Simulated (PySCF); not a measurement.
# How methods differ on the ionisation energy of Ds⁷⁶⁺

Ds⁷⁶⁺ [Ar] 3d10 4s2 4p4 [4p1/2^2 4p3/2^2, M_J = 2] → Ds⁷⁷⁺ [Ar] 3d10 4s2 4p3 [4p1/2^2 4p3/2^1, M_J = 3/2], as a difference of total energies. All numbers are calculated (PySCF 2.14, the two-component X2C-1e Hamiltonian, in an uncontracted even-tempered set (15 s from 17 bohr⁻², ratio 2.8; 14 p from 22 bohr⁻², ratio 2.8; 9 d from 39 bohr⁻², ratio 2.8; 4 f from 90 bohr⁻², ratio 3)). Correlated levels: [Ne] frozen; the 70 highest virtual spinors dropped. "Screened" scales the spin-orbit matrix elements by Boettger's factors to mimic the two-electron term; Breit and QED terms are absent.

```
                    method  ionisation energy (eV)
 GHF (screened spin-orbit)                  6175.2
GMP2 (screened spin-orbit)                  6176.2
```

Breit and QED terms and the two-electron picture change are absent.

The labels give the starting determinants; with spin-orbit coupling the two ends relaxed to ⟨J²⟩ = 6.00, ⟨L²⟩ = 3.68, ⟨S²⟩ = 1.72 and ⟨J²⟩ = 3.75, ⟨L²⟩ = 2.94, ⟨S²⟩ = 1.74.

For comparison: 6190 ± 110 eV (theoretical estimate listed by NIST; NIST Atomic Spectra Database, ionization energies).
